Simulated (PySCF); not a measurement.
A GIAO shielding run with PySCF (density fitting, non-relativistic, gas phase) on `[SiH3]NC[SiH2][SiH3]`, CH11NSi3:

```
$ OMP_NUM_THREADS=1 python probes_run.py task.json out

{"job": {"kind": "nmr", "xc": "PBE0", "basis": "pcSseg-1"}, "charge": 0, "multiplicity": 1}
Si    -2.567674    -0.208924     0.200898
N     -1.044639     0.583574     0.209906
C     -0.211339     0.755769    -0.965852
Si     1.630356     0.714915    -0.451893
Si     2.058245    -1.220312     0.732675
H     -2.326700    -1.498460    -0.448292
H     -2.913093    -0.323546     1.615730
H     -3.651124     0.479329    -0.522165
H     -0.907413     1.335456     0.868000
H     -0.464534     1.680426    -1.501138
H     -0.433472    -0.063956    -1.650738
H      2.420546     0.889046    -1.680561
H      1.861706     1.943671     0.329559
H      3.433884    -1.231454     1.245394
H      1.183781    -1.395101     1.894520
H      1.923870    -2.431490    -0.085002
```

Hardware: 1 thread of an Arm Neoverse N1, shared host. The job also computes population analyses, field gradients.

(1) How large is the calculation?

(2) How long does it take, and how much memory does it need?

## Answers

(1) 66 electrons, 161 basis functions and 904 auxiliary functions.

(2) 37 s of wall time, with 12 SCF cycles and 4 response iterations; peak memory 0.74 GiB. Times on a shared host scatter by some tens of per cent.
